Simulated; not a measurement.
Input (CCSD(T)/6-31G):

Input:
```yaml
crystal:
  periodic: [false, false, false]
  atoms:
    - {symbol: Cr, position_ang: [0.13952899, -0.00611310, 0.17126774]}
    - {symbol: O, position_ang: [1.18561837, 0.15760384, -1.29588066]}
    - {symbol: H, position_ang: [1.37588926, 0.93654432, -1.82456126]}
    - {symbol: O, position_ang: [-1.50095585, -0.29762134, 0.87657839]}
    - {symbol: H, position_ang: [-2.20188516, 0.33031018, 1.06855381]}
basis:
  gaussian:
    orbitals: 6-31G
magnetization: {spin_polarized: true, initial_magnetization: 4}
correlation: {method: ccsd_t, electrons: outside_noble_gas}
```

Output:

```
Functional definition: HF
integrals: 0.03 GiB planned
490 factors; integrals over basis functions are off by at most 2.7e-4 eV
mean field: 0.13 GiB planned
mean field evaluation 1: about -32487.0417 eV, gradient 3.8e1 eV
mean field evaluation 2: about -32487.0516 eV, gradient 3.8e1 eV
mean field evaluation 4: about -32493.2894 eV, gradient 4.2e0 eV
mean field evaluation 8: about -32493.7787 eV, gradient 1.3e-1 eV
mean field evaluation 16: about -32488.5196 eV, gradient 3.0e1 eV
mean field evaluation 32: about -32493.7572 eV, gradient 1.3e-1 eV
mean field evaluation 64: about -32493.7716 eV, gradient 1.4e0 eV
mean field evaluation 96: about -32493.4516 eV, gradient 7.9e-3 eV
mean field evaluation 128: about -32485.5808 eV, gradient 2.1e1 eV
mean field evaluation 160: about -32493.4510 eV, gradient 6.8e-2 eV
mean field evaluation 192: about -32492.5369 eV, gradient 2.2e-2 eV
mean field evaluation 224: about -32492.5874 eV, gradient 3.9e-1 eV
mean field evaluation 256: about -32492.5456 eV, gradient 2.5e-2 eV
mean field evaluation 288: about -32488.1768 eV, gradient 2.2e-1 eV
mean field evaluation 320: about -32487.1371 eV, gradient 1.1e1 eV
mean field evaluation 352: about -32487.2741 eV, gradient 4.0e-1 eV
mean field evaluation 384: about -32488.4016 eV, gradient 6.5e0 eV
mean field evaluation 416: about -32486.4466 eV, gradient 1.1e1 eV
mean field -32493.78301743 eV, -1194.1245008134 hartree, gradient 1.9e-6 eV, S^2 6.023446; 15 other end points of the search recorded, 0 dependent functions left out
determinant -32493.78301743 eV, -1194.1245008134 hartree, with singles and doubles -32502.63813836 eV, -1194.4499205051 hartree
determinant -32493.45162086 eV, -1194.1123222141 hartree, with singles and doubles -32501.83565983 eV, -1194.4204299632 hartree
determinant -32493.15914610 eV, -1194.1015739649 hartree, with singles and doubles -32501.87382894 eV, -1194.4218326522 hartree
determinant -32492.54573049 eV, -1194.0790313569 hartree, with singles and doubles -32501.21737096 eV, -1194.3977082664 hartree
determinant -32492.53689098 eV, -1194.0787065108 hartree, with singles and doubles -32501.20518508 eV, -1194.3972604434 hartree
11 core orbitals not correlated
reference -32493.78301743 eV, -1194.1245008134 hartree; 12, 8 occupied and 28, 32 virtual orbitals, 490 factors
second order -8.46372934 eV of doubles, -0.00000000 eV of singles
coupled cluster: 0.11 GiB planned
cycle   1  -8.85866693 eV  change   -3.5e-3 eV  update   2.9e-3
cycle   2  -8.85902531 eV  change   -3.6e-4 eV  update   2.1e-3
cycle   3  -8.86031818 eV  change   -1.3e-3 eV  update   1.6e-3
cycle   4  -8.86111084 eV  change   -7.9e-4 eV  update   9.9e-4
cycle   5  -8.86264594 eV  change   -1.5e-3 eV  update   8.1e-4
cycle   6  -8.86364209 eV  change   -1.0e-3 eV  update   7.1e-4
cycle   7  -8.86376622 eV  change   -1.2e-4 eV  update   5.9e-4
cycle   8  -8.86312485 eV  change    6.4e-4 eV  update   3.3e-4
cycle   9  -8.86291200 eV  change    2.1e-4 eV  update   1.3e-4
cycle  10  -8.86301537 eV  change   -1.0e-4 eV  update   6.2e-5
cycle  11  -8.86303307 eV  change   -1.8e-5 eV  update   3.1e-5
cycle  12  -8.86301526 eV  change    1.8e-5 eV  update   1.6e-5
perturbative correction -0.22782809 eV, -0.0083725278 hartree
Total energy: -32502.87386078 eV, -1194.4585831444 hartree
```

The spin state was set by rule; other spins were not relaxed.
